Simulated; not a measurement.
`[CH3][Al]([SiH3])[Cl]` and `C[SiH2][Al]([CH3])[Cl]` differ in one atom or group.

PBE0-D4/def2-TZVP geometries, multiplicity 1. Each molecule was computed in one conformer, which needn't be the lowest.

```
                                          property  `[CH3][Al]([SiH3])[Cl]`
             HOMO–LUMO gap (B3LYP/def2-TZVPP) / eV                     5.59
               HOMO–LUMO gap (PBE/def2-TZVPP) / eV                     4.09
                 HOMO energy (PBE/def2-TZVPP) / eV                    -6.43
             LUMO energy (ωB97M-V/def2-TZVPP) / eV                     0.08
size of the dipole moment (ωB97M-V/def2-TZVPP) / D                     1.68
  size of the dipole moment (B3LYP/def2-TZVPP) / D                     1.67
```

What does the change do to each property? (Best estimate.)

Computed: 
| property | `C[SiH2][Al]([CH3])[Cl]` | shift |
| --- | --- | --- |
| HOMO–LUMO gap (B3LYP/def2-TZVPP) / eV | 5.43 | -0.16 |
| HOMO–LUMO gap (PBE/def2-TZVPP) / eV | 3.95 | -0.14 |
| HOMO energy (PBE/def2-TZVPP) / eV | -6.15 | 0.28 |
| LUMO energy (ωB97M-V/def2-TZVPP) / eV | 0.19 | 0.11 |
| size of the dipole moment (ωB97M-V/def2-TZVPP) / D | 2.51 | 0.83 |
| size of the dipole moment (B3LYP/def2-TZVPP) / D | 2.51 | 0.84 |

With PBE0 the HOMO rises by 0.29 eV and the LUMO rises by 0.13 eV, so the gap narrows by about 0.16 eV. PBE moves the HOMO by 0.28 eV and ωB97M-V by 0.30 eV. Dipoles are sizes alone; their direction can turn.

B3LYP here is the variant with VWN-RPA as its local correlation; programs differ in this.

Positive LUMOs are unbound, so they and the gaps depend on the basis.

Wall times of runs on species here (10 to 13 atoms): PBE0-D4/def2-TZVPP single point (2 runs), 1.9 to 2.2 s each on 2 to 4 threads; B97M-V/def2-TZVPP single point, 4.4 s on 2 threads; wB97M-V/def2-TZVPP single point (2 runs), 6.5 to 8 s each on 2 to 4 threads; PBE0-D4/def2-TZVP relaxation (2 runs), 13 to 17 s each on 2 to 4 threads; PBE0-D4/def2-TZVP vibrational analysis, 76 s on 2 threads. The processor was AMD EPYC 9R45 (where recorded). Some hosts were shared, so the times are rough. The program was a development build.
